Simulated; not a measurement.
Reactions of C2H5NSi, SMILES `NC#C[SiH3]`.

Program: an electronic-structure code. Geometries: PBE0-D4/def2-TZVP. ΔE: electronic, gas phase. CCSD(T)/CBS is the MP2 limit (def2-TZVPP, def2-QZVPP) plus CCSD(T) − MP2 in def2-TZVPP, frozen cores. This one scheme is used for every species. DFT in def2-TZVPP. def2 core potentials past Kr. For Te outer-core shells are correlated without core-valence functions, which leaves a few kJ/mol of doubt a bond. One conformer a species, not always the lowest.

```tsv
reaction	r2SCAN-D4 (kcal/mol)	CCSD/CBS(def2) (kcal/mol)	CCSD(T)/CBS(def2) (kcal/mol)
`NC#C[SiH3]` + H₂Te → `[SiH3][TeH]` + `C#CN`	-2.2	-3.9	-3.8
`NC#C[SiH3]` + `N[SiH2]S` → `[SiH3]N[SiH2]S` + `C#CN`	-1.3	-3.6	-3.4
`NC#C[SiH3]` + `[NH2][AlH2]` → `[AlH2][NH]C#C[SiH3]` + NH₃	-2.2	-2.6	-2.9
`NC#C[SiH3]` → `C[SiH2]C#N`	-40.1	-43.5	-43.4
`NC#C[SiH3]` → `C#CN` + `[SiH2]`	73.0	65.8	67.0
`NC#C[SiH3]` + CH₃OH → `COC#CN` + SiH₄	32.2	34.0	34.0
`NC#C[SiH3]` → `C#CN[SiH3]`	0.6	-1.8	-1.5
`NC#C[SiH3]` + ethanol → `CCO[SiH3]` + `C#CN`	-8.9	-11.0	-10.5
```

Largest T1 diagnostic: 0.014, for `[SiH2]`.

Wall-clock times of runs on species here: PBE0-D4/def2-TZVP vibrational analysis (16 runs), 0.9 s to 2.5 min each. They ran on 2 to 4 threads of various AMD EPYC and Arm Neoverse processors (where recorded). Some shared hosts; development build.
